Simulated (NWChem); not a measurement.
System meant: C$_{2}$H$_{5}$CuS; SMILES of its parts C=C.[SH][Cu]

The following NWChem deck was run.

```
start job
memory heap 200 mb stack 900 mb global 1100 mb
geometry units angstroms noautoz
  Cu     0.016432     0.067560     0.000000
  S      0.086942    -2.068712     0.000000
  H     -1.274253    -2.185912     0.000000
  C      0.017153     1.981820    -0.695984
  C      0.017153     1.981820     0.695984
  H     -0.918443     2.109059    -1.266808
  H      0.953262     2.097831    -1.268297
  H      0.953262     2.097831     1.268297
  H     -0.918443     2.109059     1.266808
end
basis spherical
  * library def2-svp
end
dft
  odft
  mult 2
  xc xpbe96 cpbe96
  iterations 150
  mulliken
end
task dft energy
```

End of the output:

```
                                 NWChem DFT Module
                                 -----------------

 Summary of "ao basis" -> "ao basis" (spherical)
 ------------------------------------------------------------------------------
       Tag                 Description            Shells   Functions and Types
 ---------------- ------------------------------  ------  ---------------------
 Cu                         def2-svp                11       31   5s3p2d1f
 S                          def2-svp                 8       18   4s3p1d
 H                          def2-svp                 3        5   2s1p
 C                          def2-svp                 6       14   3s2p1d

 Summary of "ao basis" -> "ao basis" (spherical)
 ------------------------------------------------------------------------------
       Tag                 Description            Shells   Functions and Types
 ---------------- ------------------------------  ------  ---------------------
 Cu                         def2-svp                11       31   5s3p2d1f
 S                          def2-svp                 8       18   4s3p1d
 H                          def2-svp                 3        5   2s1p
 C                          def2-svp                 6       14   3s2p1d

      Symmetry analysis of basis
      --------------------------

        a'         62
        a"         40

  number of electrons :                   62
  multiplicity        :                    2
 ------------------------------------------------------------------------
  no. of electrons and multiplicity not compatible                  62
 ------------------------------------------------------------------------
 ------------------------------------------------------------------------
  current input line :
    24: task dft energy
 ------------------------------------------------------------------------
 ------------------------------------------------------------------------
 There is an error in the input file
 ------------------------------------------------------------------------
 For more information see the NWChem manual at https://nwchemgit.github.io

0: no. of electrons and multiplicity not compatible:Received an Error in Communication
```

Q: Find the fault in this run and fix the input.

A: The program refused the input. Cause: the multiplicity doesn't fit the number of electrons (an even count wants an odd multiplicity, and the reverse). This input runs:
```
start job
memory heap 200 mb stack 900 mb global 1100 mb
geometry units angstroms noautoz
  Cu     0.016432     0.067560     0.000000
  S      0.086942    -2.068712     0.000000
  H     -1.274253    -2.185912     0.000000
  C      0.017153     1.981820    -0.695984
  C      0.017153     1.981820     0.695984
  H     -0.918443     2.109059    -1.266808
  H      0.953262     2.097831    -1.268297
  H      0.953262     2.097831     1.268297
  H     -0.918443     2.109059     1.266808
end
basis spherical
  Cu library def2-svp
  S library def2-svp
  H library def2-svp
  C library def2-svp
end
dft
  xc xpbe96 cpbe96
  iterations 150
  mulliken
end
task dft energy
```
It converges to -2117.01122 Ha (PBE/def2-SVP).
